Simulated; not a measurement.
Results of a calculation; reference values are marked as such.
All-electron atom: At3+ in [Hg] 6p2 (the NIST ground configuration). Code: a radial shooting solver on a logarithmic mesh with Libxc functionals. Model: Dirac Kohn-Sham, BLYP, spin-unpolarised, spherical densities, point nucleus; open shells fill j = l - 1/2 first.

Spin-orbit splittings of the eigenvalues, e(l+1/2) - e(l-1/2), with zeta = 2 splitting/(2l+1) and mean radii in bohr:

shell  occ.  splitting (eV)  zeta (eV)  <r> j=l-1/2  <r> j=l+1/2
2p        6            2601       1734      0.05195      0.06125
3p        6           586.5      391.0       0.1559       0.1728
3d       10           123.3      49.31       0.1498       0.1548
4p        6           146.5      97.66       0.3632       0.3983
4d       10           27.30      10.92       0.4000       0.4110
4f       14           6.496      1.856       0.4149       0.4208
5p        6           29.93      19.95       0.8342       0.9198
5d       10           3.955      1.582        1.097        1.132
6p        2           4.113      2.742        2.123        2.345

Run time: the run behind this took 0.21 s of wall time on one thread (processor not recorded).
